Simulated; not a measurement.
A set of 12 reactions (ligand exchange), with CCSD(T)/CBS values in kJ/mol:

```tsv
reaction	ΔE
`C[SiH2][SiH2]S` + CH₃OH → `CO[SiH2]C` + `[SiH3]S`	-90.2
`F/C(Cl)=C\[SiH3]` + `OCS` → `[SiH3]OCS` + `C=C(F)Cl`	-81.0
`OB(F)[SiH2][SiH3]` + `[OH][SnH3]` → `[SiH3][SiH2][O][SnH3]` + `OBF`	-120.6
`O[SiH2]/C=[CH]\[GeH2][OH]` + `N[SiH](O)O` → `O[SiH2]N[SiH](O)O` + `C=[CH][GeH2][OH]`	-76.8
`O=C=NBCl` + `CCNC` → `CCN(C)BCl` + `N=C=O`	-46.3
`C=C[SiH2][SiH3]` + `[AsH3]` → `C=C[SiH2][AsH2]` + SiH₄	-33.2
`C[SiH](Cl)Cl` + `O[SiH3]` → `[SiH3]O[SiH](Cl)Cl` + CH₄	-123.2
`C[SiH2][NH][GeH3]` + `CC(O)=S` → `CC(=S)[O][GeH3]` + `C[SiH2]N`	13.7
`[F][Ge]([SiH3])([SH])[Cl]` + `O[Si](O)(F)O[SiH3]` → `O[Si](F)(O[SiH3])O[SiH3]` + `[F][GeH]([SH])[Cl]`	-79.3
`OC([SiH3])(S)S` + `C[O][AlH][SH]` → `C[O][AlH][S][SiH3]` + `OC(S)S`	-82.9
`BN(B)CC=C` + `O[Si](O)(O)O` → `BO[Si](O)(O)O` + `BNCC=C`	-29.2
`O=C=N[SiH2]O` + `F[Si](S)(Cl)Cl` → `O[SiH2]S[Si](F)(Cl)Cl` + `N=C=O`	26.3
```

Gas-phase electronic energies from the program, PBE0-D4/def2-TZVP geometries. CCSD(T)/CBS is the MP2 limit (def2-TZVPP, def2-QZVPP) plus CCSD(T) − MP2 in def2-TZVPP, frozen cores. This one scheme is used for every species. Double bonds are as drawn, so ΔE can hold a change between cis and trans. Functionals use def2-TZVPP. B3LYP here is the variant with VWN-RPA as its local correlation; programs differ in this. Elements past krypton have def2 core potentials. For As, Ge, Sn outer-core shells are correlated without core-valence functions, which leaves a few kJ/mol of doubt a bond. Scalar relativity is left out up to krypton. Each species was taken in one conformer, which may not be the lowest.

(1) Give the mean, mean absolute and largest difference (level minus CCSD(T)/CBS, kJ/mol) for: r2SCAN-D4, B3LYP-D4, ωB97M-V, r2SCAN, PBE0, B3LYP, HF/def2-TZVPP, SCS-MP2/def2-TZVPP, CCSD/def2-TZVPP, CCSD(T)/def2-TZVPP, MP2/def2-QZVPP, HF/CBS(def2), MP2/CBS(def2), CCSD/CBS(def2). (Best estimate.)

The largest T1 diagnostic in the set is 0.018, for `N=C=O` (customary mark 0.02).

CCSD(T)/CBS is a level of theory with its own doubt, and the functionals carry their triple-zeta basis error, so these figures describe this set and don't rank the functionals.

Results:

(1) The calculation gave: 
```tsv
level	mean	mean absolute	largest
r2SCAN-D4	1.5	3.8	9.1
B3LYP-D4	-0.5	2.5	6.8
ωB97M-V	-0.1	1.8	-4.6
r2SCAN	1.8	3.9	9.6
PBE0	6.3	8.3	18.2
B3LYP	0.8	5.2	15.8
HF/def2-TZVPP	-7.7	17.3	-30.6
SCS-MP2/def2-TZVPP	-3.2	5.1	-11.9
CCSD/def2-TZVPP	-0.6	3.3	8.5
CCSD(T)/def2-TZVPP	0.2	1.3	3.1
MP2/def2-QZVPP	-2.4	3.0	-7.8
HF/CBS(def2)	-8.9	18.5	-34.2
MP2/CBS(def2)	-2.1	2.8	-8.5
CCSD/CBS(def2)	-0.8	2.4	5.4
```

Wall times of runs on species here (4 to 15 atoms): PBE0-D4/def2-TZVPP single point (47 runs), 0.25 to 20 s each on 2 to 4 threads, plus one NVIDIA H100 GPU for 5 of the runs; B97M-V/def2-TZVPP single point (36 runs), 1 to 25 s each on 2 to 4 threads, plus one NVIDIA H100 GPU for one of the runs; PBE0-D4/def2-TZVP relaxation (47 runs), 0.85 s to 6.1 min each on 2 to 4 threads, plus one NVIDIA H100 GPU for 5 of the runs; PBE0-D4/def2-TZVP vibrational analysis (35 runs), 1.7 s to 4.2 min each on 2 to 4 threads, plus one NVIDIA H100 GPU for one of the runs. They ran on various AMD EPYC, Arm Neoverse and Intel Xeon processors (where recorded). Some hosts and some GPUs were shared, so the times are rough. The program was a development build.
